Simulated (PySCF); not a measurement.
Precursor series Hf CH3-Br. Isolated molecules, 0 K electronic values unless said otherwise. One relaxed conformer stands for each flexible species; it need not be the lowest.

The HOMO–LUMO gap from two functionals at the same geometries (r2SCAN-D4/def2-SVP), both in PySCF: PBE-D3(BJ)/def2-TZVP and B3LYP-D3(BJ)/def2-TZVP. B3LYP has the VWN-RPA correlation part, as in Gaussian. 

```
species                                      PBE-D3(BJ)/def2-TZVP (eV)  B3LYP-D3(BJ)/def2-TZVP (eV)
-------------------------------------------  -------------------------  ---------------------------
0 of 4 CH3 replaced by Br ([Hf(CH3)4])                            4.68                         6.50
1 of 4 CH3 replaced by Br                                         4.40                         6.18
2 of 4 CH3 replaced by Br ([Hf(CH3)2(Br)2])                       4.35                         6.11
3 of 4 CH3 replaced by Br ([Hf(CH3)(Br)3])                        4.42                         6.14
4 of 4 CH3 replaced by Br ([Hf(Br)4])                             4.48                         6.02
```

Over these rows, drawn at random from the members with no instability flagged (it was tested for open shells, ions and some series alone), PBE minus B3LYP-D3(BJ): mean -1.72 eV, from -1.82 eV to -1.54 eV.
